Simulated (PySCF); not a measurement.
# GaBr3: computed shieldings and shifts

GaBr3, Br3Ga, point group D3h.

Bonds: Ga1-Br2 2.265 Å, Ga1-Br3 2.264 Å, Ga1-Br4 2.265 Å.

GIAO calculations in PySCF 2.14.0 with density-fitted response routines on the PBE0-D3(BJ)/def2-SVP structure: isolated species, non-relativistic, equivalent atoms averaged; basis pcSseg-1 (pcSseg-2 on Ga).

Question: Give the isotropic shieldings (ppm) with B3LYP, PBE, PBE0.

Answer: 
```
             atoms           environment  B3LYP   PBE  PBE0
       Br2/Br3/Br4  bromine bonded to Ga   2250  2169  2336
               Ga1     Ga bonded to 3 Br   1288  1267  1329
HOMO–LUMO gap (eV)                     –   5.91  4.31  6.49
```

Question: And the chemical shifts, against references computed in the same way?

Answer: 
```csv
atoms,"nucleus, reference",B3LYP,PBE,PBE0
Br2/Br3/Br4,"⁷⁹Br, HBr",295,383,249
Ga1,"⁷¹Ga, [Ga(H2O)6]3+",511,480,488
```

Question: Which part of the shielding of Br2/Br3/Br4 depends on the functional?

Answer: Diamagnetic: B3LYP 3122, PBE 3121, PBE0 3121 ppm; paramagnetic: B3LYP -872, PBE -953, PBE0 -785 ppm. The diamagnetic part, set mainly by inner electrons, hardly moves; the paramagnetic part goes with low-lying magnetically allowed excitations and carries the spread.

Relativistic effects, spin–orbit coupling among them, are left out; they matter for Br, Ga and for the light atoms bonded to it.

Wall-clock times with 4 atoms in the input: B3LYP/pcSseg-1 Ga:pcSseg-2 NMR shielding, 57 s; PBE/pcSseg-1 Ga:pcSseg-2 NMR shielding, 71 s; PBE0/pcSseg-1 Ga:pcSseg-2 NMR shielding, 89 s. They ran on one thread of Intel Xeon at 2.5 GHz. This isn't a like-for-like benchmark. The hosts were shared with other jobs, which can slow a run.
